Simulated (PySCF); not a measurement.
C2H6F3GeN.
SMILES: `N[CH2][GeH2][C](F)(F)F`

Torsions of this conformer, `[NH2:1][CH2:2][GeH2:3][C:4]([F:5])([F:6])[F:7]`: N1–C2–Ge3–C4 64°, C2–Ge3–C4–F5 -174°, H–N1–C2–Ge3 61°, H–N1–C2–Ge3 -58°.

The closed-shell ground state was solved at several levels (PySCF, density fitting, gas phase). One conformer (not necessarily the lowest) at the PBE0-D3(BJ)/def2-SVP geometry, without solvent, vibrations or thermal averaging. Relativistic effects, spin–orbit coupling among them, are left out although an element past zinc is present.

```csv
level,basis functions,HOMO (eV),LUMO (eV),gap (eV),dipole (D)
B3LYP/pcJ-1 (pcSseg-1 on Ge),263,-6.55,0.48,7.03,2.05
PBE0/pcSseg-1,173,-6.80,0.70,7.50,2.07
CAM-B3LYP/def2-SVPD,215,-8.30,0.80,9.10,2.29
```

Problem. Estimate the row for HF/pcSseg-2, a basis of 363 functions; the other rows only guide the guess.

Solution. HOMO -10.15 eV, LUMO 2.49 eV, gap 12.64 eV, dipole 2.54 D.

Problem. Over all these levels, which gives the widest orbital gap and which the narrowest?

Solution. HF/pcSseg-2 (Hartree–Fock, all exact exchange) has the widest, 12.64 eV, and B3LYP/pcJ-1 (pcSseg-1 on Ge) (global hybrid, 20 % exact exchange) the narrowest, 7.03 eV. Functional and basis both differ between the two, so the spread mixes both effects.

Problem. How far do the dipole and the HOMO energy spread over the levels?

Solution. The dipole runs from 2.05 to 2.54 D (mean 2.24 D) and the HOMO from -10.15 to -6.55 eV.

Cost: 4 timed runs behind this (inputs of 13 atoms) took 54 s to 2.9 min of wall time each, on one thread of Arm Neoverse N1. For example: PBE0/pcSseg-1 NMR shielding, 54 s; HF/pcSseg-2 NMR shielding, 1.8 min; TDDFT CAM-B3LYP/def2-SVPD, 2.9 min. Each time covers all that its run computed. The hosts were shared, so the times are rough.
